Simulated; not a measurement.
`O[SiH2]OCF`, charge 0, multiplicity 1.

Q: Give a relaxed structure at PBE0-D4/def2-TZVP (the Gaussian-basis code of the program). (Estimate.)

A: the program gave:
Cartesian coordinates in Å:
```
O 0.027 1.156 -1.575
Si -0.176 1.180 0.053
O -0.551 -0.317 0.646
C 0.198 -1.455 0.476
F 1.386 -1.357 1.162
H -0.748 1.039 -2.126
H -1.336 2.005 0.457
H 1.106 1.672 0.592
H 0.451 -1.624 -0.577
H -0.355 -2.300 0.893
```
This is one stationary point; other conformers may exist.

Wall time of a run on this molecule (10 atoms): PBE0-D4/def2-TZVP relaxation, 2.8 min. It ran on 4 threads of Arm Neoverse N1. The host was shared with other jobs. The program was a development build.
